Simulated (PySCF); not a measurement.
Isomers of C4H5F3, mass 110.034 u with the commonest isotopes. Level of theory: PySCF 2.14.0, PBE0-D3(BJ)/def2-SVP geometry optimisation, gas phase. One conformer each, none proved a minimum here; rigid rotors.

Problem. Order these by dipole moment, smallest first.
A. `[CH2:1]=[CH:2][CH2:3][C:4]([F:5])([F:6])[F:7]` with C1–C2–C3–C4 124°
B. `C1[C@@](F)(C)C1(F)F` (1,1,2-trifluoro-2-methylcyclopropane)
C. `[F:1]/[CH:2]=[CH:3]/[CH2:4][CH:5]([F:6])[F:7]` with C2–C3–C4–C5 -120°, C3–C4–C5–F6 -60°
D. `[CH3:1][CH2:2][C:3]([F:4])=[C:5]([F:6])[F:7]` with C1–C2–C3–F4 58°

Solution. D (1.80 D), A (2.07 D), B (2.24 D), C (2.75 D).

Problem. Order these by radius of gyration √(Σ m r²/M), largest first.
A. `[CH2:1]=[CH:2][CH2:3][C:4]([F:5])([F:6])[F:7]` with C1–C2–C3–C4 124°
B. `[CH3:1][CH2:2][C:3]([F:4])=[C:5]([F:6])[F:7]` with C1–C2–C3–F4 58°
C. `C[C@]1(F)CC1(F)F` (1,1,2-trifluoro-2-methylcyclopropane)
D. `[F:1]/[CH:2]=[CH:3]/[CH2:4][CH:5]([F:6])[F:7]` with C2–C3–C4–C5 -120°, C3–C4–C5–F6 -60°

Solution. D (2.060 Å), B (1.858 Å), A (1.803 Å), C (1.642 Å).

Problem. Order these by rotational constant B, largest first.
A. `[CH3:1][CH2:2][C:3]([F:4])=[C:5]([F:6])[F:7]` with C1–C2–C3–F4 58°
B. 1,1,2-trifluoro-2-methylcyclopropane (`C[C@]1(F)CC1(F)F`)
C. `[CH2:1]=[CH:2][CH2:3][C:4]([F:5])([F:6])[F:7]` with C1–C2–C3–C4 124°
D. `[F:1]/[CH:2]=[CH:3]/[CH2:4][CH:5]([F:6])[F:7]` with C2–C3–C4–C5 -120°, C3–C4–C5–F6 -60°
E. `FC(F)(F)C1CC1`

Solution. B (2546 MHz), E (2155 MHz), A (1843 MHz), C (1656 MHz), D (1220 MHz).

| SMILES | point group | Ia (u·Å²) | Ib (u·Å²) | Ic (u·Å²) | κ | μa (D) | μb (D) | μc (D) |
| --- | --- | --- | --- | --- | --- | --- | --- | --- |
| C[C@]1(F)CC1(F)F | C1 | 137.78 | 198.47 | 257.10 | -0.32 | 1.10 | 1.47 | 1.29 |
| F/C=C/CC(F)F | C1 | 91.07 | 414.17 | 429.05 | -0.98 | 0.62 | 0.42 | 2.64 |
| C=CCC(F)(F)F | C1 | 100.98 | 305.14 | 309.37 | -0.99 | 1.75 | 0.17 | 1.08 |
| FC(F)(F)C1CC1 | Cs | 113.17 | 234.51 | 249.05 | -0.90 | 2.21 | 0.00 | 0.70 |
| CCC(F)=C(F)F | C1 | 119.26 | 274.23 | 365.84 | -0.68 | 1.40 | 1.10 | 0.26 |

Time and hardware: 5 timed runs behind this (PBE0-D3(BJ)/def2-SVP geometry optimisation; inputs of 12 atoms) took 35 to 95 s of wall time each (median 44 s), on one thread of various Arm Neoverse processors (where recorded). Some hosts were shared with other jobs, which can slow a run.
